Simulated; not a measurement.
`NB([SiH3])C[SiH3]` and `BCB(N)[SiH3]` differ in one atom or group.

PBE0-D4/def2-TZVP geometries, multiplicity 1. Each molecule was computed in one conformer, which needn't be the lowest.

```
                               property  `NB([SiH3])C[SiH3]`
     HOMO energy (PBE0/def2-TZVPP) / eV                -7.75
HOMO–LUMO gap (ωB97M-V/def2-TZVPP) / eV                11.37
  HOMO energy (ωB97M-V/def2-TZVPP) / eV                -9.89
    HOMO–LUMO gap (PBE/def2-TZVPP) / eV                 5.22
     LUMO energy (PBE0/def2-TZVPP) / eV                -0.42
    HOMO energy (B3LYP/def2-TZVPP) / eV                -7.56
```

Give the same properties after the change, and the shifts. (Estimate.)

Computed: 
| property | `BCB(N)[SiH3]` | shift |
| --- | --- | --- |
| HOMO energy (PBE0/def2-TZVPP) / eV | -7.72 | 0.03 |
| HOMO–LUMO gap (ωB97M-V/def2-TZVPP) / eV | 10.39 | -0.98 |
| HOMO energy (ωB97M-V/def2-TZVPP) / eV | -9.86 | 0.03 |
| HOMO–LUMO gap (PBE/def2-TZVPP) / eV | 4.18 | -1.04 |
| LUMO energy (PBE0/def2-TZVPP) / eV | -1.42 | -1.00 |
| HOMO energy (B3LYP/def2-TZVPP) / eV | -7.53 | 0.03 |

B3LYP here is the variant with VWN-RPA as its local correlation; programs differ in this.

Positive LUMOs are unbound, so they and the gaps depend on the basis.

Wall-clock times of runs on species here (14 to 15 atoms): PBE0-D4/def2-TZVPP single point (2 runs), 1.8 to 2.4 s each; B97M-V/def2-TZVPP single point, 6 s; PBE0-D4/def2-TZVP relaxation (2 runs), 26 to 70 s each; PBE0-D4/def2-TZVP vibrational analysis, 2.3 min. They ran on 4 threads of AMD EPYC 9R45 or Intel Xeon Platinum 8581C. The hosts were shared, and the program was a development build.
